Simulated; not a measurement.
Values are calculated unless marked as measured or tabulated.
All-electron atom: Db9+ in [Rn] 5f9.5 7p0.5 (fractional occupations, a model configuration). Level of theory: Dirac Kohn-Sham, LDA (Slater exchange, VWN5 correlation), spin-unpolarised, spherical densities, finite nucleus; open shells fill j = l - 1/2 first; Fermi nuclear charge, rms radius 5.96 fm (estimated from 0.836 A^(1/3) + 0.57 fm) (a radial shooting solver on a logarithmic mesh with Libxc functionals).

Normalised radial functions P(r) = r R(r) (large component), r in bohr:

| r | 5d5/2 |
|---|---|
| 0.001598 | 0.0001 |
| 0.002521 | 0.0004 |
| 0.003946 | 0.0015 |
| 0.006225 | 0.0052 |
| 0.009822 | 0.0171 |
| 0.01537 | 0.0520 |
| 0.02426 | 0.1441 |
| 0.03827 | 0.3334 |
| 0.0599 | 0.5632 |
| 0.0945 | 0.5052 |
| 0.1491 | -0.2336 |
| 0.2334 | -0.8389 |
| 0.3682 | 0.1647 |
| 0.5809 | 1.4100 |
| 0.9093 | 0.9315 |
| 1.435 | 0.1740 |
| 2.263 | 0.0069 |
| 3.543 | 0.0000 |
| 5.589 | 0.0000 |

5d5/2: eigenvalue -323.94 eV, 2 radial nodes at r = 0.133, 0.352 bohr, <r> = 0.675 bohr, 90 % of the charge inside 0.973 bohr.

The run behind this took 0.19 s on one thread (processor not recorded).
